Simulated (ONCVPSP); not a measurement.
# lanthanum (La): ONCV pseudisation with PBE, scalar-relativistic reference atom.

The input file (ONCVPSP 4.0.1):

```
# ATOM AND REFERENCE CONFIGURATION
# atsym  z   nc   nv     iexc    psfile
  La 57.00    9    4        4      upf
#
#   n    l    f
    1    0    2.00
    2    0    2.00
    2    1    6.00
    3    0    2.00
    3    1    6.00
    3    2   10.00
    4    0    2.00
    4    1    6.00
    4    2   10.00
    5    0    2.00
    5    1    6.00
    5    2    2.00
    6    0    1.00
#
# PSEUDOPOTENTIAL AND OPTIMIZATION
# lmax
    3
#
#   l,   rc,      ep,       ncon, nbas, qcut
    0    2.35    0.00    3    7    5.60
    1    2.45    0.00    4    8    5.90
    2    3.55    0.00    3    8    3.70
    3    2.85    0.16    4    7    3.50
#
# LOCAL POTENTIAL
# lloc, lpopt,  rc(5),   dvloc0
    4    4    2.25    1.00
#
# VANDERBILT-KLEINMAN-BYLANDER PROJECTORs
# l, nproj, debl
    0    2    1.10
    1    2    0.50
    2    2    2.10
    3    1    3.70
#
# MODEL CORE CHARGE
# icmod, fcfact, rcfact
    3    2.25    1.70
#
# LOG DERIVATIVE ANALYSIS
# epsh1, epsh2, depsh
   -3.00    5.00    0.02
#
# OUTPUT GRID
# rlmax, drl
    6.00    0.01
#
# TEST CONFIGURATIONS
# ncnf
    4
# nvcnf
#   n    l    f
    4
    5    0    2.00
    5    1    6.00
    5    2    1.00
    6    0    2.00
#
    4
    5    0    2.00
    5    1    6.00
    5    2    1.00
    6    0    1.00
#
    4
    5    0    2.00
    5    1    6.00
    5    2    1.00
    6    0    0.00
#
    4
    5    0    2.00
    5    1    6.00
    5    2    1.50
    6    0    1.50
#
```

Command:

```bash
oncvpsp.x < La.dat > La.out
```

Output (shortened: citation, most of the input echo, consistency checks and plot data are left out):

```
ONCVPSP  (Optimized Norm-Conservinng Vanderbilt PSeudopotential)
scalar-relativistic version 4.0.1

#   n    l    f        energy (Ha)
    1    0    2.00    -1.4240718E+03
    2    0    2.00    -2.2664424E+02
    2    1    6.00    -2.0311766E+02
    3    0    2.00    -4.8428094E+01
    3    1    6.00    -4.0916519E+01
    3    2   10.00    -3.0127706E+01
    4    0    2.00    -9.7309631E+00
    4    1    6.00    -7.2885638E+00
    4    2   10.00    -3.7549250E+00
    5    0    2.00    -1.3718289E+00
    5    1    6.00    -7.6919815E-01
    5    2    2.00    -7.8797458E-02
    6    0    1.00    -1.1493109E-01

Reference configufation results
  iterations    27
  all-electron total energy (Ha)   -8.49325612D+03

Begin loop to  construct optimized pseudo wave functions
and semi-local pseudopoentials for all angular momenta

Calculating optimized projector #   1

 for l=   0

    Fraction of norm inside rc  0.926145
    Optimizing pswf for qcut=   5.59 a_B^-1,  ecut=  15.63 Ha
    Residual kinetic energy error=  4.30D-07 Ha

    Energy error per electron        Cutoff
         Ha          eV             Ha
         0.01000     0.27211        7.48
         0.00100     0.02721       10.06
         0.00010     0.00272       11.95
         0.00001     0.00027       13.47

Calculating optimized projector #   2

 for l=   0

    Fraction of norm inside rc  0.050630
    Optimizing pswf for qcut=   5.59 a_B^-1,  ecut=  15.63 Ha
    Residual kinetic energy error=  1.72D-07 Ha

    Energy error per electron        Cutoff
         Ha          eV             Ha
         0.01000     0.27211        5.26
         0.00100     0.02721        8.76
         0.00010     0.00272       11.12
         0.00001     0.00027       13.00

WARNING wellstate: negative energy specified for n= 6 l=  1
WARNING scattering state with energy  0.25000000
WARNING will be used for the first projector

   Wellstate for l =  1  n =  6
     eigenvalue =   0.2500
     asymptotic potential =   0.7500
     half-point radius =  4.5681

Calculating optimized projector #   1

 for l=   1

    Fraction of norm inside rc  0.852430
    Optimizing pswf for qcut=   5.91 a_B^-1,  ecut=  17.45 Ha
    Residual kinetic energy error=  1.58D-07 Ha

    Energy error per electron        Cutoff
         Ha          eV             Ha
         0.01000     0.27211        4.14
         0.00100     0.02721       10.18
         0.00010     0.00272       12.72
         0.00001     0.00027       14.65

Calculating optimized projector #   2

 for l=   1

    Fraction of norm inside rc  0.131332
    Optimizing pswf for qcut=   5.91 a_B^-1,  ecut=  17.45 Ha
    Residual kinetic energy error=  5.19D-07 Ha

    Energy error per electron        Cutoff
         Ha          eV             Ha
         0.01000     0.27211        3.80
         0.00100     0.02721       10.19
         0.00010     0.00272       13.01
         0.00001     0.00027       15.23

   Wellstate for l =  2  n =  8
     eigenvalue =   2.0212
     asymptotic potential =   2.5212
     half-point radius =  5.8654

Calculating optimized projector #   1

 for l=   2

    Fraction of norm inside rc  0.670858
    Optimizing pswf for qcut=   3.70 a_B^-1,  ecut=   6.85 Ha
    Residual kinetic energy error=  2.48D-06 Ha

    Energy error per electron        Cutoff
         Ha          eV             Ha
         0.01000     0.27211        3.45
         0.00100     0.02721        4.68
         0.00010     0.00272        5.54
         0.00001     0.00027        6.67

Calculating optimized projector #   2

 for l=   2

    Fraction of norm inside rc  0.242935
    Optimizing pswf for qcut=   3.70 a_B^-1,  ecut=   6.85 Ha
    Residual kinetic energy error=  6.32D-04 Ha

    Energy error per electron        Cutoff
         Ha          eV             Ha
         0.01000     0.27211        5.09
         0.00100     0.02721        6.73
         0.00010     0.00272       17.98
         0.00001     0.00027       34.07

WARNING wellstate: localized bound state found for n= 4 l= 3
WARNING this state with energy -0.10069831
WARNING will be used for the first projector

Calculating optimized projector #   1

 for l=   3

    Fraction of norm inside rc  0.964646
    Optimizing pswf for qcut=   3.50 a_B^-1,  ecut=   6.14 Ha
    Residual kinetic energy error=  3.75D-01 Ha

    Energy error per electron        Cutoff
         Ha          eV             Ha
         0.01000     0.27211       23.34
         0.00100     0.02721       27.61
         0.00010     0.00272       41.81
         0.00001     0.00027       70.31

Construct Vanderbilt / Kleinmman-Bylander projectors

B matrix Hermiticity error, ll=   0
   1   2    7.8176E-05

  Orthonormal projector coefficients  4.6261E+00 -5.3695E-01

B matrix Hermiticity error, ll=   1
   1   2    8.7271E-05

  Orthonormal projector coefficients  1.6081E+00 -4.3655E-01

B matrix Hermiticity error, ll=   2
   1   2    6.5789E-05

  Orthonormal projector coefficients -6.0576E-01 -1.6575E-01

Model core correction analysis
  based on d2Exc/dn_idn_j

d2excae - all-electron derivatives

   -2.609904D-02   -2.243344D-02   -7.965028D-03   -1.563125D-03
   -2.243349D-02   -2.215790D-02   -1.120938D-02   -2.457306D-03
   -7.964857D-03   -1.120921D-02   -1.671555D-02   -1.479955D-02
   -1.562604D-03   -2.455885D-03   -1.479463D-02   -2.576160D-02

d2excps - pseudofunction derivatives with no core correction

   -3.321328D-02   -2.633397D-02   -8.342072D-03   -2.279607D-03
   -2.633495D-02   -2.414720D-02   -1.138136D-02   -2.882676D-03
   -8.341999D-03   -1.138111D-02   -1.714635D-02   -1.490986D-02
   -2.279290D-03   -2.881317D-03   -1.490502D-02   -2.579478D-02

rms 2nd derivative error    2.331159E-03

rmatch, rhocmatch    1.2148    3.2263

Teter function model core charge with specified parameters

d2excps - pseudofunction derivatives with core correction

   -2.299577D-02   -1.962710D-02   -7.164142D-03   -1.594450D-03
   -1.962714D-02   -1.926656D-02   -1.028569D-02   -2.490158D-03
   -7.163925D-03   -1.028551D-02   -1.657868D-02   -1.475315D-02
   -1.593966D-03   -2.488809D-03   -1.474819D-02   -2.563805D-02

rms 2nd derivative error    1.516018E-03

Pseudoatom total energy  -31.918381

Diagnostic tests using Vanderbilt-Kleinman-Bylander pseudopotentials
  1 or more projectors used as specified by nproj input data

   l    rcore       rmatch      e in        delta e   norm test  slope test

   0   2.3597981   2.4314467  -1.3718289   0.0000015   1.0001098   1.0001082
   0   2.3597981   2.4314467  -0.1149311   0.0000015   1.0000273   1.0000184

   1   2.4607116   2.5354241  -0.7691982  -0.0000008   1.0000758   1.0000808
   1   2.4607116   2.5354241   0.2500000   0.0000041   1.0001633   1.0001633

   2   3.5656238   3.6738839  -0.0787975  -0.0000083   0.9999926   0.9999064
   2   3.5656238   3.6738839   2.0212025   0.0000087   0.9999384   0.9999384

   3   2.8576579   2.9444226  -0.1006983  -0.0000002   1.0000000   1.0000023

 Testing for bound ghosts
   n   l    E NL Schr. Eq   E Basis Diag.   E Cutoff

   1   0       -1.371827       -1.371828     34.15
   2   0       -0.114930       -0.083112     34.15

   2   1       -0.769199       -0.769193     50.15

   3   2       -0.078806       -0.078315     27.09

   4   3       -0.100699       -0.099724     26.59

 Testing for highly-localized positive-energy ghosts
       l    <radius>/rc     E Basis Diag.   E Cutoff

Test configuration 0

   n   l     f        eae           eps        diff
   1   0  2.0000-1424.07184463
   2   0  2.0000 -226.64423886
   2   1  6.0000 -203.11765590
   3   0  2.0000  -48.42809402
   3   1  6.0000  -40.91651924
   3   2 10.0000  -30.12770566
   4   0  2.0000   -9.73096311
   4   1  6.0000   -7.28856385
   4   2 10.0000   -3.75492499
   5   0  2.0000   -1.37182894   -1.37182745    1.50D-06
   5   1  6.0000   -0.76919815   -0.76919891   -7.58D-07
   5   2  2.0000   -0.07879746   -0.07880571   -8.25D-06
   6   0  1.0000   -0.11493109   -0.11492964    1.46D-06

    Total energies and differences
      AE_ref= -8.49325612D+03  AE_tst= -8.49325612D+03  dif=  0.00D+00
      PS_ref= -3.19183808D+01  PS_tst= -3.19183808D+01  dif= -3.20D-14
      PSP excitation error=  3.20D-14

Test configuration 1

   n   l     f        eae           eps        diff
   1   0  2.0000-1424.13117956
   2   0  2.0000 -226.70673945
   2   1  6.0000 -203.17998646
   3   0  2.0000  -48.48997445
   3   1  6.0000  -40.97839441
   3   2 10.0000  -30.18982646
   4   0  2.0000   -9.79216496
   4   1  6.0000   -7.34978495
   4   2 10.0000   -3.81635258
   5   0  2.0000   -1.43043826   -1.42853707    1.90D-03
   5   1  6.0000   -0.82320022   -0.82245174    7.48D-04
   5   2  1.0000   -0.11356961   -0.11346470    1.05D-04
   6   0  2.0000   -0.13522399   -0.13516137    6.26D-05

    Total energies and differences
      AE_ref= -8.49325612D+03  AE_tst= -8.49328529D+03  dif= -2.92D-02
      PS_ref= -3.19183808D+01  PS_tst= -3.19476339D+01  dif= -2.93D-02
      PSP excitation error=  8.62D-05

Test configuration 2

   n   l     f        eae           eps        diff
   1   0  2.0000-1424.34753378
   2   0  2.0000 -226.92230502
   2   1  6.0000 -203.39558312
   3   0  2.0000  -48.70554481
   3   1  6.0000  -41.19396476
   3   2 10.0000  -30.40536611
   4   0  2.0000  -10.00745267
   4   1  6.0000   -7.56500342
   4   2 10.0000   -4.03138876
   5   0  2.0000   -1.64426872   -1.64272625    1.54D-03
   5   1  6.0000   -1.03637706   -1.03568283    6.94D-04
   5   2  1.0000   -0.31269927   -0.31246690    2.32D-04
   6   0  1.0000   -0.30662357   -0.30664083   -1.73D-05

    Total energies and differences
      AE_ref= -8.49325612D+03  AE_tst= -8.49306604D+03  dif=  1.90D-01
      PS_ref= -3.19183808D+01  PS_tst= -3.17283973D+01  dif=  1.90D-01
      PSP excitation error=  9.84D-05

Test configuration 3

   n   l     f        eae           eps        diff
   1   0  2.0000-1424.60227329
   2   0  2.0000 -227.17598930
   2   1  6.0000 -203.64930187
   3   0  2.0000  -48.95911438
   3   1  6.0000  -41.44753351
   3   2 10.0000  -30.65891751
   4   0  2.0000  -10.26030449
   4   1  6.0000   -7.81771601
   4   2 10.0000   -4.28376684
   5   0  2.0000   -1.89340706   -1.89272236    6.85D-04
   5   1  6.0000   -1.28320432   -1.28296409    2.40D-04
   5   2  1.0000   -0.54013122   -0.53998248    1.49D-04

    Total energies and differences
      AE_ref= -8.49325612D+03  AE_tst= -8.49266590D+03  dif=  5.90D-01
      PS_ref= -3.19183808D+01  PS_tst= -3.13279239D+01  dif=  5.90D-01
      PSP excitation error= -2.34D-04

Test configuration 4

   n   l     f        eae           eps        diff
   1   0  2.0000-1424.09974449
   2   0  2.0000 -226.67362095
   2   1  6.0000 -203.14695753
   3   0  2.0000  -48.45720863
   3   1  6.0000  -40.94563125
   3   2 10.0000  -30.15692925
   4   0  2.0000   -9.75980570
   4   1  6.0000   -7.31742058
   4   2 10.0000   -3.78389011
   5   0  2.0000   -1.39965094   -1.39877731    8.74D-04
   5   1  6.0000   -0.79488587   -0.79455095    3.35D-04
   5   2  1.5000   -0.09523490   -0.09520991    2.50D-05
   6   0  1.5000   -0.12465654   -0.12463479    2.18D-05

    Total energies and differences
      AE_ref= -8.49325612D+03  AE_tst= -8.49327252D+03  dif= -1.64D-02
      PS_ref= -3.19183808D+01  PS_tst= -3.19348125D+01  dif= -1.64D-02
      PSP excitation error=  3.58D-05
```

The run took about 9.4 s on one core of a shared server CPU.
